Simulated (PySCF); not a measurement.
Molecule: SMILES [H]/N=C\[SiH2]/C=N/C, C$_{3}$H$_{8}$N$_{2}$Si.

Geometry (Å), atoms numbered from 1 in this order:
```xyz
14

C    -2.742    0.221    0.134
N    -1.430   -0.100   -0.352
C    -0.547    0.811   -0.405
Si    1.199    0.373   -0.978
C     2.291    0.103    0.557
N     3.338    0.753    0.876
H    -3.485   -0.029   -0.640
H    -2.973   -0.422    0.999
H    -2.866    1.282    0.428
H    -0.780    1.850   -0.072
H     1.807    1.509   -1.741
H     1.149   -0.862   -1.811
H     1.977   -0.695    1.259
H     3.550    1.470    0.170
```

Geometry PBE0-D3(BJ)/def2-SVP throughout; GIAO in PySCF 2.14.0 with density-fitted response routines, gas phase, one conformer, non-relativistic; equivalent atoms averaged; functional PBE0.

Question: How do the shifts δ (against TMS, NH3 at the same level) depend on the basis set? (a selection of nuclei; ppm; last column core-seconds on 1 thread of an Arm Neoverse V2, shared host)

Answer: 
| basis set | functions | C5 | C3 | C1 | N6 | Si4 | H14 | H13 | H10 | H7/H8/H9 | core-s |
| --- | --- | --- | --- | --- | --- | --- | --- | --- | --- | --- | --- |
| pcSseg-0 | 74 | 195.4 | 180.5 | 62.4 | 512.4 | -61.9 | 13.81 | 9.72 | 8.78 | 4.31 | 5.5 |
| 6-31G* | 104 | 175.3 | 161.6 | 54.6 | 405.6 | -20.1 | 12.62 | 9.05 | 8.39 | 3.60 | 7.7 |
| cc-pVDZ | 128 | 181.6 | 166.9 | 55.6 | 427.3 | -38.3 | 12.73 | 9.06 | 8.46 | 3.60 | 11 |
| def2-SVP | 128 | 181.3 | 166.7 | 54.4 | 431.5 | -41.9 | 12.77 | 8.83 | 8.28 | 3.54 | 8.9 |
| aug-cc-pVDZ | 214 | 186.0 | 169.7 | 54.9 | 414.8 | -40.3 | 12.22 | 9.41 | 8.91 | 3.83 | 25 |
| 6-311+G(2d,p) | 218 | 192.0 | 174.2 | 57.0 | 435.5 | -44.7 | 12.05 | 9.29 | 8.79 | 3.69 | 21 |
| def2-TZVP | 240 | 193.3 | 175.9 | 57.6 | 445.9 | -47.5 | 12.23 | 9.24 | 8.76 | 3.68 | 26 |
| cc-pVTZ | 296 | 191.2 | 174.5 | 57.3 | 446.0 | -43.0 | 12.43 | 9.20 | 8.73 | 3.67 | 41 |
| IGLO-III | 299 | 199.0 | 180.5 | 58.9 | 449.1 | -48.0 | 12.18 | 9.26 | 8.74 | 3.72 | 41 |

Question: Which nucleus among those listed moves most, in ppm?

Answer: N6 (nitrogen bonded to C, H): from 405.6 ppm with 6-31G* to 512.4 ppm with pcSseg-0. The smallest spread is 0.63 ppm, at H10. Proton shifts span only some 12 ppm, so a few tenths of a ppm matter as much there as several ppm in carbon.

Question: Taking the largest basis, IGLO-III (299 functions), as the yardstick, rank the others by their worst heavy-atom deviation.

Answer: def2-TZVP 5.7 ppm (240 functions), cc-pVTZ 7.9 ppm (296 functions), 6-311+G(2d,p) 13.6 ppm (218 functions), def2-SVP 17.7 ppm (128 functions), cc-pVDZ 21.8 ppm (128 functions), aug-cc-pVDZ 34.3 ppm (214 functions), 6-31G* 43.5 ppm (104 functions), pcSseg-0 63.4 ppm (74 functions).

A small basis that lands close on one nucleus may do so by chance; judge by the trend and by all nuclei.
